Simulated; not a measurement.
Correlation energies from several functionals, in hartree. Species: Os3+ [Xe] 4f14 5d5; Lr+ [Rn] 5f14 7s2. Calculated with a radial shooting solver on a logarithmic mesh with Libxc functionals: non-relativistic Kohn-Sham, PBE, spin-polarised, spherical densities, point nucleus. Every spin shell is full or empty, so the densities are truly spherical. Functionals are evaluated on that one density, not self-consistently.

| functional | Os3+ | Lr+ |
|---|---|---|
| PW92 | -7.6545 | -11.049 |
| PZ | -7.6538 | -11.064 |
| Wigner | -3.8671 | -5.5406 |
| PBEsol | -5.0090 | -7.4078 |
| LYP | -3.9629 | -5.6814 |
| revTPSS | -4.5029 | -6.7017 |
| r2SCAN | -4.5184 | -6.7351 |
| Tao-Mo | -4.3685 | -6.5381 |

Run times: of two timed runs behind this, the shorter took 0.41 s of wall time and the longer 0.51 s, on one thread (processor not recorded).
